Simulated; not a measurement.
C2H6O2Si can be A, `O=CC[SiH2]O`, or B, `C=C[SiH](O)O`.

Calculated with an electronic-structure code (gas phase, PBE0-D4/def2-TZVP geometries, no zero-point term in ΔE). CCSD(T)/CBS is the MP2 limit (def2-TZVPP, def2-QZVPP) plus CCSD(T) − MP2 in def2-TZVPP, frozen cores. DFT in def2-TZVPP. B3LYP here is the variant with VWN-RPA as its local correlation; programs differ in this. Each species was taken in one conformer, which may not be the lowest.

(1) Which isomer does CCSD(T)/CBS put lower? Give the gap. (Estimate.)

(2) Give E(B) − E(A) in kJ/mol with B3LYP, HF/def2-TZVPP, PBE0-D4, B3LYP-D4, B2PLYP, CCSD(T)/def2-TZVPP, r2SCAN-D4. (Estimate.)

Largest T1 diagnostic: 0.014.

Results:

(1) The calculation gave: B, by 133.4 kJ/mol.

(2) The program gave: B3LYP -120.7, HF/def2-TZVPP -130.5, PBE0-D4 -112.7, B3LYP-D4 -120.2, B2PLYP -124.1, CCSD(T)/def2-TZVPP -127.1, r2SCAN-D4 -116.0. None reverses the order clearly.

From PBE to PBE0 (25 % exact exchange), in def2-TZVPP and without D4, E(B) − E(A) moves by −8.5 kJ/mol.

Wall times of runs on species here (11 atoms): PBE0-D4/def2-TZVPP single point (2 runs), 2.4 to 2.5 s each; CCSD(T)/def2-TZVPP single point (2 runs), 2.2 to 2.3 min each. They ran on 4 threads of Arm Neoverse V2. The hosts were shared, so the times are rough. The program was a development build.
